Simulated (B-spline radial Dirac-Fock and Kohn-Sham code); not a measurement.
## Photoabsorption cross section of Fl by shell

System: the Fl atom, configuration [Rn] 5f14 6d10 7s2 7p2 (predicted ground configuration).

These are calculated numbers from a radial atomic solver; the model is the independent-particle Dirac-Slater model, thresholds from Dirac-Fock.

Computed thresholds (eV): K 200267.4, L1 41311.9, L2 40223.0, L3 28374.0, M1 11216.0, M2 10688.2, M3 7795.8, M4 6982.3, M5 6503.5, N1 3280.7, N2 3021.5, N3 2187.2, N4 1786.6, N5 1654.2, N6 1128.1, N7 1089.9, O1 884.2, O2 766.0, O3 527.3, O4 353.8, O5 319.8, O6 110.0, O7 102.8, P1 176.5, P2 131.4, P3 78.25, P4 23.42, P5 19.32, Q1 18.47, Q2 9.33, Q3 4.67.

```tsv
photon energy (eV)	total (b)	K (%)	L (%)	M (%)	N (%)	O (%)	P (%)	Q (%)
40.81	5.281e+07	–	–	–	–	–	97.2	2.8
60	1.568e+07	–	–	–	–	–	96.3	3.7
80	7.925e+06	–	–	–	–	–	96.4	3.6
100	3.935e+06	–	–	–	–	–	95.7	4.3
150	1.312e+07	–	–	–	–	83.7	15.8	0.5
200	1.846e+07	–	–	–	–	94.0	5.8	0.2
300	835200	–	–	–	–	50.4	47.7	1.9
400	882500	–	–	–	–	72.4	26.6	1.0
600	1.245e+06	–	–	–	–	89.0	10.7	0.3
800	1.151e+06	–	–	–	–	91.7	8.0	0.2
1000	943800	–	–	–	–	92.4	7.4	0.2
1253.6	3.948e+06	–	–	–	82.3	16.4	1.3	0.0
1486.9	2.470e+06	–	–	–	78.2	20.1	1.7	0.0
2000	1.642e+06	–	–	–	80.3	18.1	1.6	0.0
2984.4	735300	–	–	–	80.0	18.1	1.9	0.0
4000	385200	–	–	–	79.3	18.5	2.1	0.1
5414.7	189100	–	–	–	78.4	19.1	2.4	0.1
6000	147900	–	–	–	78.2	19.2	2.6	0.1
8047.8	240900	–	–	70.0	23.2	5.9	0.9	0.0
9251.7	168500	–	–	69.6	23.4	6.1	0.9	0.0
12000	94790	–	–	71.5	21.7	5.8	0.9	0.0
15000	54290	–	–	71.5	21.6	5.8	1.0	0.0
17479.3	36980	–	–	71.6	21.4	5.9	1.0	0.0
22162.9	20320	–	–	71.6	21.3	5.9	1.1	0.0
30000	20730	–	54.4	32.7	9.7	2.7	0.5	0.0
40000	9624	–	52.6	33.9	10.0	2.8	0.6	0.0
59318.2	6223	–	73.2	19.2	5.6	1.6	0.3	0.0
80000	2938	–	73.6	18.9	5.5	1.6	0.4	0.0
100000	1672	–	73.9	18.7	5.5	1.6	0.4	0.0
150000	594.0	–	74.0	18.6	5.4	1.6	0.4	0.0
200000	286.8	–	74.1	18.5	5.4	1.6	0.4	0.0
```
